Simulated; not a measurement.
Compare A (`B[Si@@H]1C[C@H]1F`) with its isomer B (`CC1[SiH2]B1F`).

Calculated with an electronic-structure code (gas phase, PBE0-D4/def2-TZVP geometries, no zero-point term in ΔE). CCSD(T)/CBS is the MP2 limit (def2-TZVPP, def2-QZVPP) plus CCSD(T) − MP2 in def2-TZVPP, frozen cores. DFT in def2-TZVPP. B3LYP here is the variant with VWN-RPA as its local correlation; programs differ in this.

A:

```xyz
11

B     0.5554   -0.2986   -2.0244
Si    0.4062    0.6568   -0.3320
C     0.3092   -0.3459    1.2850
C    -1.0276    0.0666    0.8078
F    -1.6854    0.9948    1.5618
H     0.9587    0.1964   -3.0331
H     0.1930   -1.4385   -2.0477
H     0.7635    2.0687   -0.0766
H     0.5548   -1.4015    1.2730
H     0.6779    0.1960    2.1504
H    -1.7058   -0.6949    0.4359
```

B:

```xyz
11

C    -0.0530    1.5264    0.2700
C    -0.0543    0.0258    0.4361
Si    0.6259   -1.5263   -0.5982
B    -1.1200   -0.9653    0.0266
F    -2.3948   -0.8870   -0.2916
H    -0.5447    1.8177   -0.6602
H     0.9620    1.9302    0.2505
H    -0.5912    2.0139    1.0879
H     0.4781   -0.3218    1.3333
H     1.0012   -1.4100   -2.0325
H     1.6909   -2.2035    0.1782
```

(1) Which is lower in electronic energy at CCSD(T)/CBS, and by how much? (An estimate is asked.)

(2) Give E(B) − E(A) in kJ/mol with B3LYP-D4, r2SCAN-D4, B3LYP, B2PLYP, HF/def2-TZVPP, PBE0-D4, MP2/def2-TZVPP. (Estimate.)

Largest T1 diagnostic: 0.017.

## Answers

(1) The program gave: B, by 207.4 kJ/mol.

(2) The calculation gave: B3LYP-D4 -199.9, r2SCAN-D4 -198.2, B3LYP -199.8, B2PLYP -205.6, HF/def2-TZVPP -206.6, PBE0-D4 -202.3, MP2/def2-TZVPP -216.3. None reverses the order clearly.

From PBE to PBE0 (25 % exact exchange), in def2-TZVPP and without D4, E(B) − E(A) moves by −7.6 kJ/mol.

Wall-clock times of runs on species here (11 atoms): PBE0-D4/def2-TZVPP single point (2 runs), 2 to 2.7 s each; B3LYP-D4/def2-TZVPP single point (2 runs), 3.3 to 4.5 s each; r2SCAN-D4/def2-TZVPP single point (2 runs), 3.3 to 5 s each; MP2/def2-QZVPP single point (2 runs), 16 to 22 s each; PBE0-D4/def2-TZVP relaxation (2 runs), 25 to 36 s each; CCSD(T)/def2-TZVPP single point (2 runs), 81 s to 2.3 min each. They ran on 4 threads of AMD EPYC 7R43 or Arm Neoverse V1. The hosts were shared, and the program was a development build.
